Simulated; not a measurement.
# Energy profile

The step: C₂H₈BN ([CH3][B]([CH3])[NH2]) + HF → C₂H₆BF ([CH3][B]([CH3])[F]) + NH₃ (still joined by a long B–N bond); bonds formed: B1–F6, N2–H5; bonds broken: H5–F6; bonds weakened to dative contacts: B1–N2 (atoms numbered as in the saddle structure below).

| atom | x (Å) | y (Å) | z (Å) |
| --- | --- | --- | --- |
| B1 | -0.0314 | 0.0049 | 0.0279 |
| N2 | 1.3581 | -0.4461 | 0.4819 |
| C3 | -0.9290 | -1.0947 | -0.6497 |
| C4 | -0.1966 | 1.5391 | -0.2773 |
| H5 | 0.6389 | -0.4004 | 1.5744 |
| F6 | -0.4222 | -0.1431 | 1.8444 |
| H7 | 2.1107 | 0.2248 | 0.4295 |
| H8 | 1.6678 | -1.3660 | 0.2045 |
| H9 | -1.9906 | -0.8516 | -0.5690 |
| H10 | -0.7835 | -2.0934 | -0.2275 |
| H11 | -0.6969 | -1.1534 | -1.7199 |
| H12 | 0.1045 | 1.7452 | -1.3114 |
| H13 | -1.2371 | 1.8565 | -0.1814 |
| H14 | 0.4074 | 2.1781 | 0.3735 |

Electronic energies by CCSD(T) at an estimated basis limit (MP2 extrapolated from triple and quadruple zeta, plus CCSD(T) − MP2 in triple zeta), on PBE0-D4/def2-TZVP structures; C$_{2}$H$_{9}$BFN, closed shell; no counterpoise correction. Computed with an electronic-structure code (basis: def2-TZVPP and def2-QZVPP); correlated methods freeze the cores. Extrapolation: Hartree–Fock as exp(−7.88 √X), correlation as X^−2.97.

(1) Give the profile in kcal/mol, counted from the separated reactants. (Judge from chemistry; the value comes from the calculation.)

No T1 diagnostic of these runs exceeds 0.012.

## Answers

(1) By the calculation:
```tsv
point	kcal/mol
separated: C$_{2}$H$_{8}$BN (linked as [CH3][B]([CH3])[NH2]; B1, N2, C3, C4, H7, H8, H9, H10, H11, H12, H13, H14; singlet) + HF (H5, F6; singlet)	0.00
start structure	-6.19
saddle	11.47
end structure	-19.12
separated: C$_{2}$H$_{6}$BF (linked as [CH3][B]([CH3])[F]; B1, C3, C4, F6, H9, H10, H11, H12, H13, H14; singlet) + NH$_{3}$ (N2, H5, H7, H8; singlet)	-4.35
```

Steps of this kind, hydrogen fluoride cutting a network bond, underlie vapour etching and the fluorination step of atomic layer etching.

For scale, one of the runs: CCSD(T)/def2-TZVPP, 281 basis functions (an equivalent command: `dft run in.yaml --threads 8`). Hardware: 8 CPU threads, shared host. Wall time 2.8 min; peak host memory 8.7 GiB.
